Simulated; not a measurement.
CH3Al, SMILES `[CH][AlH2]` (charge 0, multiplicity 1).

Cartesian coordinates (Å):
```xyz
5

C      1.1558    -0.1065    -0.0030
Al    -0.6818     0.0621     0.0143
H      2.2313    -0.1991    -0.0979
H     -1.2216     1.5439     0.1470
H     -1.4837    -1.3003    -0.0604
```
Charge 0, spin multiplicity 1.

Frozen-core energies in 6-31g from the program at a geometry from PBE0-D3(BJ)/def2-TZVP; the HF reference has <S^2> = 0.00 and the T1 diagnostic is 0.031.

| level | energy (Ha) |
|---|---|
| HF | -281.31903 |
| MP2 | -281.41888 |
| CCSD | -281.45054 |
| CCSD(T) | -281.45426 |

Estimate the energies of CCSDT, CCSDT(Q) and CCSDTQ, and give each level's difference from CCSDTQ.


```json
[
 {"level": "MP2", "energy (Ha)": "-281.41888", "difference from CCSDTQ (mHa)": "37.20"},
 {"level": "CCSD", "energy (Ha)": "-281.45054", "difference from CCSDTQ (mHa)": "5.53"},
 {"level": "CCSD(T)", "energy (Ha)": "-281.45426", "difference from CCSDTQ (mHa)": "1.81"},
 {"level": "CCSDT", "energy (Ha)": "-281.45566", "difference from CCSDTQ (mHa)": "0.41"},
 {"level": "CCSDT(Q)", "energy (Ha)": "-281.45603", "difference from CCSDTQ (mHa)": "0.04"},
 {"level": "CCSDTQ", "energy (Ha)": "-281.45607", "difference from CCSDTQ (mHa)": "0.00"}
]
```
